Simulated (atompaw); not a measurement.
# Building the PAW (atompaw) potential for Se (Z = 34) (LDA (PW92), scalar-relativistic).

Se, PAW, made with atompaw 4.2.0.5 (LDA (PW92), scalar-relativistic). Core [Ar] 3d10, reference 4s2 4p3 (charge +1). Waves: 4s (bound): rc 1.75 bohr; 4s channel at -1.2 Ry: rc 0.65 bohr; 4p (bound): rc 1.75 bohr; 4p channel at 2.45 Ry: rc 1.75 bohr. Local part: bessel scheme, radius 1.50 bohr. Core correction: smooth core density matched at 1.35 bohr. Augmentation charge: sinc compensation charge, radius 1.30 bohr; PAW radius 1.75 bohr; waves and projectors: custom polynom gramschmidtortho.

All-electron outer shells of the reference configuration (LDA (PW92), scalar-relativistic, ld1.x):

```
shell  level (eV)  outermost node (bohr)  outermost maximum (bohr)
   4s      -27.08                   0.70                      1.49
   4p      -15.58                   0.74                      1.75
```

Q: Is a potential produced?

A: No. atompaw 4.2.0.5 stopped with "atompaw: The overlap operator has at least one negative eigenvalue!": the overlap operator built from these waves and projectors is not positive definite.

Run time: the atompaw run behind this lasted 5.8 s of wall time on one thread (processor not recorded).
